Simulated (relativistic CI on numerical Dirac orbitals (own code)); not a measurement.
Radial parameters of Ac⁹⁺

Computed by Dirac-Coulomb-Breit CI, separate exchange-only KLI orbitals for each configuration, QED by a radiative potential, unscaled Slater integrals (own radial code, finite nucleus).

Slater integrals F^k, G^k are unscaled and averaged over j, outside the closed core [Xe] 4f14; ζ comes from projecting the Hamiltonian with its Breit term on Σ l·s of the shell.

- 5d¹⁰6s6p: G^1(6s,6p) = 80277, ζ(6p) = 52943 cm⁻¹; <r>(6s) = 1.47, <r^2>(6s) = 2.395, <r>(6p) = 1.675, <r^2>(6p) = 3.114 (bohr units).
- 5d¹⁰6s6d: G^2(6s,6d) = 35046, ζ(6d) = 4740.2 cm⁻¹; <r>(6s) = 1.465, <r^2>(6s) = 2.38, <r>(6d) = 2.047, <r^2>(6d) = 4.659 (bohr units).
- 5d¹⁰6s5f: G^3(6s,5f) = 47429, ζ(5f) = 1152.4 cm⁻¹; <r>(6s) = 1.473, <r^2>(6s) = 2.405, <r>(5f) = 1.318, <r^2>(5f) = 1.994 (bohr units).

In this model ζ of a weakly bound d, f or g electron outside closed shells comes out too small, for d by up to a factor of two or three and at times with the wrong sign; that of an outer p electron is too small as well.

Averages of the first 10 configurations, taken without configuration mixing, which lowers the lowest level and can move excited configurations by several eV; other configurations of the list can lie among them:

```
Configuration  Parity  States  Average energy above the lowest level (eV)
      5d¹⁰6s²    even       1                                         0.7
     5d¹⁰6s6p     odd      12                                        23.9
     5d¹⁰6s6d    even      20                                        54.6
     5d¹⁰6s5f     odd      28                                        38.7
     5d¹⁰6s6f     odd      28                                        82.7
     5d⁹6s²5f     odd     140                                        91.4
     5d¹⁰6p6d     odd      60                                        79.7
     5d¹⁰6s6g    even      36                                       105.4
     5d¹⁰6s7s    even       4                                        64.9
     5d¹⁰5f6d     odd     140                                        92.8
```

The calculation behind this needed 2.4 s of wall time on one thread of Arm Neoverse V2. The host was shared, so the time is rough.
